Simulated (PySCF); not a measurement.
Species: Au(phosphinine)F, C₅H₅AuFP (singlet state).
SMILES: `[F][Au]<-[p]1ccccc1`

The closed-shell ground state was solved at several levels (PySCF, density fitting, gas phase). Geometry: PBE0-D3(BJ)/def2-SVP; no solvent, vibrations or thermal averaging. Atoms past krypton carry effective core potentials; spin–orbit coupling is left out.

```
                             level  basis functions  HOMO (eV)  LUMO (eV)  gap (eV)  dipole (D)
wB97X-D/pcSseg-1 (def2-TZVP on Au)              191      -9.27      -0.87      8.40        8.91
               CAM-B3LYP/def2-SVPD              222      -8.80      -1.46      7.34        9.14
```

(1) Estimate the row for PBE0/pcSseg-1 (def2-TZVP on Au), a basis of 191 functions; the other rows only guide the guess.

(2) Over all these levels, which gives the widest orbital gap and which the narrowest?

(3) How far do the dipole and the HOMO energy spread over the levels?

Results:

(1) HOMO -7.55 eV, LUMO -2.46 eV, gap 5.09 eV, dipole 8.75 D.

(2) wB97X-D/pcSseg-1 (def2-TZVP on Au) (range-separated hybrid) has the widest, 8.40 eV, and PBE0/pcSseg-1 (def2-TZVP on Au) (global hybrid, 25 % exact exchange) the narrowest, 5.09 eV. The two share the basis. From the narrowest to the widest the HOMO moves by -1.72 eV and the LUMO by +1.59 eV.

(3) The dipole runs from 8.75 to 9.14 D (mean 8.93 D) and the HOMO from -9.27 to -7.55 eV.

Wall-clock times with 13 atoms in the input: wB97X-D/pcSseg-1 Au:def2-TZVP NMR shielding, 32 s; PBE0/pcSseg-1 Au:def2-TZVP NMR shielding, 34 s; TDDFT CAM-B3LYP/def2-SVPD, 3.8 min. They ran on one thread of Arm Neoverse V2. Each time covers all that its run computed. The hosts were shared with other jobs.
